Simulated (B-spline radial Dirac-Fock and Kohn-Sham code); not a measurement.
## Sg⁵⁺: non-radiative channels of the 4d3/2 vacancy

System: Sg⁵⁺, [Rn] 5f14 6d1 (predicted ground configuration).

Method: independent-particle rates on relativistic LDA orbitals of the hole state (multipoles up to L = 3, Coulomb Auger matrix elements, transition energies from Dirac-Fock). Computed with a radial atomic solver. Kinetic energies are configuration averages from the vacuum level; the two-hole energies are estimated from single-hole states.

```
transition  kinetic energy (eV)  width (meV)  share (%)
   N4-N6O3                96.46          922       15.7
   N4-N6O4                242.0          933       15.9
   N4-N6O5                263.4          962       16.4
   N4-N7O4                266.9          967       16.4
   N4-N6P1                373.8          200        3.4
   N4-N6P2                409.5          169        2.9
   N4-O1O4                430.1         87.1        1.5
   N4-N6O6                433.7          125        2.1
   N4-N6O7                437.1          126        2.1
   N4-N6P3                439.1          146        2.5
   N4-O2O4                530.4         68.2        1.2
   N4-O3O4                670.7          132        2.3
   N4-O4O4                815.2         92.2        1.6
   N4-O4O5                836.0          177        3.0
   N4-O4O6               1006.3          117        2.0
   N4-O4O7               1008.2          161        2.7
```

Coster-Kronig rates are the weakest part of this model and often come out 1.5 to 2.5 times too large. The listed channels hold 92 % of the non-radiative rate. Summed by principal shells, of 5.88 eV in all: NNO 70.8 %, NOO 17.8 %, NNP 9.9 %, NOP 1.5 %.
